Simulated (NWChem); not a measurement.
|  | SMILES | formula | geometry optimised at |
|---|---|---|---|
| A | [O]([Be][OH])[SiH3] | BeSiH4O2 | PBE0/def2-SVP |
| B | [OH2]->[CuH] | CuH3O | PBE0/def2-SVP |
| C | [OH2]->[Cu][I] | CuH2OI | PBE0/def2-SVP |
| D | O[Te]O[SiH3] | SiH4TeO2 | PBE0/def2-SVP |

### Question
Rank by lowest singlet excitation energy, lowest first, as NWChem gives it at CAM-B3LYP/def2-SVPD, TDA; def2 core potentials past Kr. Flexible species stand in one conformer each, which need not be the lowest.

### Answer
D (2.92 eV), C (3.92 eV), B (4.21 eV), A (7.16 eV)
